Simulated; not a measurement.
Reactions of `F[CH2][ZnH]`.

Calculated with an electronic-structure code (gas phase, PBE0-D4/def2-TZVP geometries, no zero-point term in ΔE). CCSD(T)/CBS adds triple-zeta CCSD(T) − MP2 to the extrapolated MP2 energy (def2 sets, frozen cores). This one scheme is used for every species. Double bonds are as drawn, so ΔE can hold a change between cis and trans. Functionals use def2-TZVPP. For Ga outer-core shells are correlated without core-valence functions, which leaves a few kJ/mol of doubt a bond. Scalar relativity is left out up to krypton. One conformer a species, not always the lowest. Close contacts that the SMILES don't draw, and that count in the energies: Zn···N 2.18 Å in `NB([SiH3])[O][ZnH]`.

```json
{"reaction": "`F[CH2][ZnH]` + `[CH3][GaH][NH2]` → `[CH3][GaH][NH]CF` + `[ZnH2]`", "ωB97X-V (kcal/mol)": "-2.8"}
{"reaction": "`F[CH2][ZnH]` + `CCC(C)(C)CC` → `[CH3][Zn][CH2]F` + `CCC(C)(C)C`", "ωB97X-V (kcal/mol)": "-7.2"}
{"reaction": "`F[CH2][ZnH]` + `C[NH][GaH][CH2]F` → `F[CH2][Zn][F]` + `C[NH][GaH][CH3]`", "ωB97X-V (kcal/mol)": "-46.0"}
{"reaction": "`F[CH2][ZnH]` + `CCl` → `Cl[CH2][ZnH]` + `CF`", "ωB97X-V (kcal/mol)": "-3.6"}
{"reaction": "`F[CH2][ZnH]` + `NCc1ccccc1` → `N[CH2][ZnH]` + `FCc1ccccc1`", "ωB97X-V (kcal/mol)": "-0.2"}
{"reaction": "`F[CH2][ZnH]` + `NB/N=C/O` → `O/C=[N]/[ZnH]` + `NBCF`", "ωB97X-V (kcal/mol)": "-1.4"}
{"reaction": "`F[CH2][ZnH]` + `C#CCO` → `C#CCOCF` + `[ZnH2]`", "ωB97X-V (kcal/mol)": "-2.3"}
{"reaction": "`F[CH2][ZnH]` + CH₃SH → `C[S][ZnH]` + `CF`", "ωB97X-V (kcal/mol)": "-28.6"}
{"reaction": "`F[CH2][ZnH]` + `CB[SiH2][AlH2]` → `[AlH2][SiH2][ZnH]` + `CBCF`", "ωB97X-V (kcal/mol)": "-20.7"}
{"reaction": "`F[CH2][ZnH]` + `COB(N)[SiH3]` → `NB([SiH3])[O][ZnH]` + `CCF`", "ωB97X-V (kcal/mol)": "-31.8"}
```

Q: Give the CCSD(T)/CBS values in the same order. (An estimate is asked.)

A: the program gave: -0.6, -8.5, -49.8, -4.6, -0.1, -1.7, 0.0, -30.1, -20.3, -34.6 kcal/mol.

Largest T1 diagnostic: 0.017, for `O/C=[N]/[ZnH]`.

Wall times of runs on species here (3 to 23 atoms): PBE0-D4/def2-TZVPP single point (29 runs), 0.35 to 12 s each on 2 to 4 threads, plus one NVIDIA H100 GPU for 3 of the runs; PBE0-D4/def2-TZVP vibrational analysis (22 runs), 7.5 s to 10 min each on 2 to 4 threads. They ran on various AMD EPYC, Arm Neoverse and Intel Xeon processors (where recorded). Some hosts and some GPUs were shared, so the times are rough. The program was a development build.
